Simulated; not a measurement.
A set of 12 reactions (ligand exchange), with CCSD(T)/CBS values in kJ/mol:

```json
{"reaction": "`CO[Si](N)(F)F` + CH₃NH₂ → `CN[Si](N)(F)F` + CH₃OH", "ΔE": "38.1"}
{"reaction": "`[SH][GeH3]` + `CN[SiH3]` → `C[N]([SiH3])[GeH3]` + H₂S", "ΔE": "31.3"}
{"reaction": "`FB([SiH3])C[SiH3]` + CH₃SH → `CSB(F)[SiH3]` + `C[SiH3]`", "ΔE": "-66.3"}
{"reaction": "`[GeH3][O][GeH3]` + `CNBF` → `C[N]([GeH3])BF` + `[OH][GeH3]`", "ΔE": "28.5"}
{"reaction": "`[SiH3]C[Se][SiH3]` + `NC(O)(F)F` → `OC(F)(F)N[SiH3]` + `C[Se][SiH3]`", "ΔE": "-49.7"}
{"reaction": "`CB[SiH2]O` + `C[SiH2]N` → `C[SiH2]N[SiH2]O` + `BC`", "ΔE": "-105.0"}
{"reaction": "`CC[SiH2][SiH3]` + `O=CO` → `O=CO[SiH3]` + `CC[SiH3]`", "ΔE": "-78.2"}
{"reaction": "`[OH][GeH2][Br]` + `NCF` → `[OH][GeH2][NH]CF` + HBr", "ΔE": "67.0"}
{"reaction": "`CN(C)[SiH3]` + `CC(F)S` → `CC(F)S[SiH3]` + `CNC`", "ΔE": "-7.1"}
{"reaction": "`C=C[SiH](O)O[SiH2]O` + `[NH2][GeH2][OH]` → `O[SiH2][NH][GeH2][OH]` + `C=C[SiH](O)O`", "ΔE": "41.5"}
{"reaction": "`[F][GeH2][SiH2]S` + H₂S → `[F][GeH2][SH]` + `[SiH3]S`", "ΔE": "-42.4"}
{"reaction": "`O[SiH2]O[SiH2][SiH3]` + CH₃SH → `CS[SiH2][SiH3]` + `O[SiH2]O`", "ΔE": "38.2"}
```

Gas-phase electronic energies from the program, PBE0-D4/def2-TZVP geometries. CBS: MP2 limit from def2 TZ/QZ plus the TZ coupled-cluster correction, frozen cores. This one scheme is used for every species. Functionals use def2-TZVPP. For Br, Ge, Se outer-core shells are correlated without core-valence functions, which leaves a few kJ/mol of doubt a bond. Scalar relativity is left out up to krypton. One conformer a species, not always the lowest.

(1) Give the mean, mean absolute and largest difference (level minus CCSD(T)/CBS, kJ/mol) for: r2SCAN-D4, PBE0-D4, ωB97X-V, ωB97M-V, B2PLYP, r2SCAN, MP2/def2-TZVPP, SCS-MP2/def2-TZVPP, CCSD/def2-TZVPP, MP2/def2-QZVPP, SCS-MP2/def2-QZVPP, HF/CBS(def2), MP2/CBS(def2), CCSD/CBS(def2). (An estimate is asked.)

The largest T1 diagnostic in the set is 0.016, for `O=CO` (customary mark 0.02).

CCSD(T)/CBS is a level of theory with its own doubt, and the functionals carry their triple-zeta basis error, so these figures describe this set and don't rank the functionals.

Answers

(1) The calculation gave: 
```csv
level,mean,mean absolute,largest
r2SCAN-D4,1.9,4.3,9.1
PBE0-D4,3.3,7.0,20.4
ωB97X-V,1.6,2.4,4.4
ωB97M-V,0.5,2.0,5.1
B2PLYP,1.1,3.9,7.0
r2SCAN,2.0,4.7,10.8
MP2/def2-TZVPP,-2.8,3.3,-8.3
SCS-MP2/def2-TZVPP,-1.5,4.3,-11.5
CCSD/def2-TZVPP,0.9,2.5,6.8
MP2/def2-QZVPP,-2.6,3.1,-8.7
SCS-MP2/def2-QZVPP,-1.4,4.2,-12.1
HF/CBS(def2),4.4,15.2,-25.1
MP2/CBS(def2),-2.6,3.1,-8.2
CCSD/CBS(def2),1.0,2.0,4.0
```

Wall-clock times of runs on species here (2 to 15 atoms): PBE0-D4/def2-TZVPP single point (46 runs), 0.25 to 20 s each on 2 to 4 threads, plus one NVIDIA H100 GPU for 3 of the runs; wB97X-V/def2-TZVPP single point (46 runs), 0.45 to 31 s each on 2 to 4 threads, plus one NVIDIA H100 GPU for 3 of the runs; MP2/def2-QZVPP single point (37 runs), 4.8 to 84 s each on 2 to 4 threads, plus one NVIDIA H100 GPU for 3 of the runs; PBE0-D4/def2-TZVP vibrational analysis (35 runs), 2.9 s to 9.5 min each on 2 to 4 threads. They ran on various AMD EPYC, Arm Neoverse and Intel Xeon processors (where recorded). Some hosts and some GPUs were shared, so the times are rough. The program was a development build.
